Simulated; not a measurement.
The numbers below are computed, except where a source is named.
Valence configurations of the mendelevium ion Md+ (all share [Rn]). Level of theory: Dirac Kohn-Sham, PBE, spin-unpolarised, spherical densities, point nucleus; open shells are shared between the two j in proportion to 2j + 1 (a radial shooting solver on a logarithmic mesh with Libxc functionals). Order these by energy: 5f13 7s1; 5f12 6d0.5 7s1 7p0.5; 5f12 6d0.5 7s1.5; 5f11 6d1.5 7s1 7p0.5; 5f12 7s1 7p1; 5f13.5 7s0.5; 5f14; 5f13 6d1; 5f12 7s2; 5f12 6d1 7s1.

Answer. From the lowest, in eV above it: 5f13.5 7s0.5 0.000; 5f14 0.238; 5f13 7s1 0.698; 5f13 6d1 4.289; 5f12 7s2 5.307; 5f12 6d0.5 7s1.5 6.789; 5f12 6d1 7s1 8.319; 5f12 6d0.5 7s1 7p0.5 9.301; 5f12 7s1 7p1 10.503; 5f11 6d1.5 7s1 7p0.5 20.833. NIST lists [Rn] 5f13 7s1 as the ground configuration; this level of theory puts 5f13.5 7s0.5 lower, by 0.698 eV. The energies are those of spherical spin-averaged densities, not of single terms.

Time and hardware: 10 timed runs behind this took 0.23 to 0.28 s of wall time each (median 0.26 s), on one thread (processor not recorded).
